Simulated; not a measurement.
The gradient vanishes at this geometry of RhH3.

```xyz
4

Rh    -0.0806     0.0046     0.7753
H      1.0862    -0.0002    -0.1482
H     -0.5034     0.9201    -0.3191
H     -0.5022    -0.9246    -0.3079
```
Charge 0, spin multiplicity 1.

Minimum or saddle, according to MP2/def2-TZVP with def2 ECPs, restricted, no frozen orbitals?

Minimum. Vibrational wavenumbers (cm⁻¹): 670, 670, 743, 2430, 2436, 2436. No other multiplicity that converged ends lower. Spin–orbit coupling is left out, which matters for heavy atoms.
